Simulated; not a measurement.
Computed with an electronic-structure code on PBE0-D4/def2-TZVP structures; ΔE is electronic, products minus reactants. CCSD(T)/CBS adds triple-zeta CCSD(T) − MP2 to the extrapolated MP2 energy (def2 sets, frozen cores). Double bonds are as drawn, so ΔE can hold a change between cis and trans. DFT in def2-TZVPP. B3LYP here is the variant with VWN-RPA as its local correlation; programs differ in this. def2 core potentials past Kr. For In outer-core shells are correlated without core-valence functions, which leaves a few kJ/mol of doubt a bond. One conformer a species, not always the lowest.

`[CH3][InH]/[CH]=C\F` + `CB(O)S` → `[CH3][InH][SH]` + `CB(O)/C=C/F`  (redistribution)

`[CH3][InH]/[CH]=C\F`:

```xyz
11

C     1.139    0.967    1.429
In    0.535   -0.908    0.580
C    -0.834   -0.997   -1.066
C    -1.373    0.061   -1.643
F    -1.110    1.319   -1.243
H     0.677    1.796    0.896
H     2.226    1.066    1.381
H     0.850    1.009    2.481
H     1.101   -2.438    1.158
H    -1.141   -1.946   -1.496
H    -2.070    0.073   -2.477
```

`CB(O)S`:

Cartesian coordinates in Å:
```
C -0.606 -0.371 0.854
B 0.430 -0.012 -0.262
O 1.646 -0.620 -0.257
S 0.078 1.204 -1.582
H -0.853 0.510 1.453
H -1.546 -0.727 0.423
H -0.220 -1.142 1.523
H 2.237 -0.354 -0.965
H -1.166 1.511 -1.187
```

`[CH3][InH][SH]`:

Cartesian coordinates in Å:
```
C -0.049 0.765 -1.023
In -0.733 -0.375 0.658
S 0.940 -1.566 1.898
H -0.069 1.827 -0.774
H 0.971 0.483 -1.284
H -0.700 0.603 -1.883
H -2.315 -0.578 1.290
H 1.955 -1.160 1.118
```

`CB(O)/C=C/F`:

Z-matrix (Å, degrees):
```
C
B 1 1.572
H 1 1.095 2 110.2
H 1 1.095 2 110.4 3 -116.3
H 1 1.094 2 114.5 3 121.8
O 2 1.367 1 121.9 3 -121.0
C 2 1.552 1 121.2 3 58.9
H 6 0.959 2 112.8 1 -0.1
C 7 1.325 2 121.0 1 -179.9
H 7 1.087 2 121.6 1 0.1
F 9 1.334 7 123.0 2 -180.0
H 9 1.085 7 125.2 2 0.0
```

(1) Is it downhill or uphill in electronic energy at CCSD(T)/CBS, and by how much? (Best estimate.)

(2) What do these levels give: r2SCAN-D4, B3LYP-D4, PBE0, MP2/def2-TZVPP, MP2/CBS(def2), CCSD/CBS(def2)? (Best estimate.)

Largest T1 diagnostic among the species: 0.013.

## Answers

(1) The calculation gave: Downhill: ΔE = -60.8 kJ/mol.

(2) Computed: r2SCAN-D4 -64.7, B3LYP-D4 -65.3, PBE0 -65.0, MP2/def2-TZVPP -56.2, MP2/CBS(def2) -59.3, CCSD/CBS(def2) -62.8 kJ/mol.

In def2-TZVPP, CCSD(T) changes the Hartree–Fock value by +16.1 kJ/mol (the triples alone add +2.1 kJ/mol) and MP2 changes it by +17.6 kJ/mol.

Wall times of runs on species here (8 to 12 atoms): PBE0-D4/def2-TZVPP single point (4 runs), 1.9 to 4.2 s each; B3LYP-D4/def2-TZVPP single point (4 runs), 2.9 to 6.5 s each; r2SCAN-D4/def2-TZVPP single point (4 runs), 3.4 to 6.5 s each; PBE0-D4/def2-TZVP relaxation (4 runs), 18 s to 2.5 min each; PBE0-D4/def2-TZVP vibrational analysis (3 runs), 87 s to 3.4 min each; CCSD(T)/def2-TZVPP single point (4 runs), 28 s to 5.1 min each. They ran on 2 to 4 threads of Arm Neoverse V1 or Arm Neoverse V2 (where recorded). Some hosts were shared, and the program was a development build.
